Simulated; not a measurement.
```yaml
crystal:
  periodic: [false, false, false]
  atoms:
    - {symbol: C, position_ang: [0.610263, 1.279987, -1.892425]}
    - {symbol: Si, position_ang: [0.071416, 0.133140, -0.514756]}
    - {symbol: C, position_ang: [1.507875, -0.959152, 0.002550]}
    - {symbol: C, position_ang: [-1.368260, -0.926855, -1.059982]}
    - {symbol: C, position_ang: [-0.464107, 1.157283, 0.972942]}
    - {symbol: In, position_ang: [-0.558461, -0.050745, 2.715977]}
    - {symbol: Cl, position_ang: [0.762356, 0.215219, 4.610522]}
    - {symbol: Cl, position_ang: [-1.940068, -1.916560, 2.912335]}
    - {symbol: H, position_ang: [1.457073, 1.898787, -1.584261]}
    - {symbol: H, position_ang: [0.915220, 0.711018, -2.775194]}
    - {symbol: H, position_ang: [-0.202635, 1.947666, -2.189383]}
    - {symbol: H, position_ang: [1.200088, -1.725949, 0.722763]}
    - {symbol: H, position_ang: [1.924248, -1.489915, -0.858030]}
    - {symbol: H, position_ang: [2.317406, -0.377361, 0.452694]}
    - {symbol: H, position_ang: [-2.213304, -0.310597, -1.378634]}
    - {symbol: H, position_ang: [-1.715107, -1.578261, -0.252825]}
    - {symbol: H, position_ang: [-1.084644, -1.562770, -1.902928]}
    - {symbol: H, position_ang: [0.236998, 1.964510, 1.198363]}
    - {symbol: H, position_ang: [-1.456337, 1.590545, 0.820273]}
basis:
  gaussian: {orbitals: x2c-TZVPPall}
magnetization: {spin_polarized: true, initial_magnetization: 3}
hamiltonian: {xc: {name: HF}}
correlation: {method: mp2}
scf: {lower_state_search: off}
output: {forces: true}
```

```sh
$ dft run in.yaml --threads 4 --pin off --events-out ev --progress --plain --max-ram 66560MiB --backend cuda --devices 0, --max-vram 37GiB
```

Output, abridged:

```
Error: a molecule whose nuclei and cores have a total charge of 132 cannot have a net charge of 0 together with 3 unpaired electrons
```

In this input the number of unpaired electrons doesn't fit the electron count. The program refused the input.
